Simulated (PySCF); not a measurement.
palladium atom (Pd), singlet (core potentials on Pd).

The PySCF input:
```python
from pyscf import gto, scf, dft, solvent

mol = gto.Mole()
mol.atom = '''
    Pd    0.00000000    0.00000000    0.00000000
'''
mol.basis = 'def2-svpd'
mol.ecp = {'Pd': 'def2-svpd'}
mol.verbose = 4
mol.build()

mf = dft.RKS(mol)
mf.xc = 'b3lyp'
mf = mf.PCM()
mf.with_solvent.method = 'IEF-PCM'
mf.with_solvent.eps = 32.613
mf.with_solvent.vdw_scale = 1.4
mf.kernel()
mf.analyze()
```

### Question
Predict the HOMO energy from PySCF with B3LYP/def2-SVPD, IEF-PCM(methanol).

### Answer
-4.86 eV

### Question
What number of basis functions does B3LYP/def2-SVPD, IEF-PCM(methanol) give?

### Answer
34

### Question
Estimate the total energy that B3LYP/def2-SVPD, IEF-PCM(methanol) returns for this input.

### Answer
-127.8835 Eh

### Question
Predict the HOMO-LUMO gap from B3LYP/def2-SVPD, IEF-PCM(methanol).

### Answer
2.39 eV
